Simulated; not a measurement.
Bi, 83 electrons, occupied as [Hg] 6p1 7p2 (not the ground configuration). All-electron calculation, scalar-relativistic Kohn-Sham, BLYP, spin-polarised, spherical densities, finite nucleus; open shells are filled with parallel spins first (spin-orbit coupling, left out, can overturn this in heavy ions); Fermi nuclear charge, rms radius 5.5211 fm. Program: a radial shooting solver on a logarithmic mesh with Libxc functionals.

Local quantities along the radius. ELF = 1/(1 + alpha^2) is the electron localisation function; alpha = (tau - tau_W)/tau_unif compares the Pauli kinetic energy density with that of the uniform gas (summed over spins); 4 pi r^2 rho is in e/bohr; r v_xc is r times the local exchange-correlation potential of spin up (hartree bohr); s = |grad rho|/(2 (3 pi^2)^(1/3) rho^(4/3)) is the reduced gradient. tau is taken from the large components.

r (bohr),ELF,alpha,4 pi r^2 rho,r v_xc,s
0.001187,0.999,0.02359,16.73,-0.1618,0.8394
0.001648,0.999,0.02711,26.11,-0.1918,0.7339
0.002306,0.999,0.03313,39.90,-0.2318,0.6629
0.003227,0.998,0.04370,58.33,-0.2813,0.6238
0.004516,0.996,0.06377,80.20,-0.3389,0.6141
0.006268,0.989,0.1046,100.9,-0.3991,0.6325
0.008772,0.960,0.2033,114.6,-0.4572,0.6780
0.01227,0.824,0.4618,114.7,-0.5024,0.7294
0.01718,0.480,1.041,105.3,-0.5323,0.6894
0.02404,0.339,1.397,106.5,-0.5770,0.4419
0.03337,0.561,0.8850,132.3,-0.7141,0.2808
0.04669,0.742,0.5896,157.6,-0.8597,0.3613
0.06534,0.559,0.8884,141.2,-0.9050,0.4774
0.09143,0.357,1.341,124.4,-0.9378,0.2961
0.1269,0.653,0.7282,147.1,-1.167,0.2403
0.1776,0.602,0.8130,121.5,-1.207,0.4620
0.2485,0.302,1.520,84.41,-1.137,0.2588
0.3478,0.691,0.6681,100.4,-1.452,0.2344
0.4866,0.570,0.8681,64.70,-1.374,0.5235
0.6756,0.328,1.433,31.44,-1.187,0.4447
0.9453,0.653,0.7294,23.66,-1.268,0.4199
1.323,0.533,0.9359,12.33,-1.139,0.6812
1.851,0.381,1.275,4.768,-0.9702,0.8978
2.57,0.441,1.127,1.646,-0.8139,1.346
3.596,0.036,5.176,0.3568,-0.6048,2.308
5.032,0.135,2.534,0.2772,-0.6196,0.2102
7.041,0.713,0.6342,0.3911,-0.8122,0.8034
9.853,0.531,0.9401,0.1442,-0.5978,2.311
13.68,0.082,3.348,0.01541,-0.3621,6.798
19.14,0.001,31.42,0.0003830,-0.2045,29.79

On this mesh the ELF has minima near r = 0.024, 0.091, 0.25, 0.68, 1.9, 4.3 bohr, which separate the shells, and maxima near 0.047 (0.74), 0.15 (0.71), 0.41 (0.71), 0.95 (0.65), 2.6 (0.44), 7.0 (0.71).

Time and hardware: the calculation behind this took 0.35 s of wall time on one thread of Arm Neoverse V2. The host was shared with other jobs.
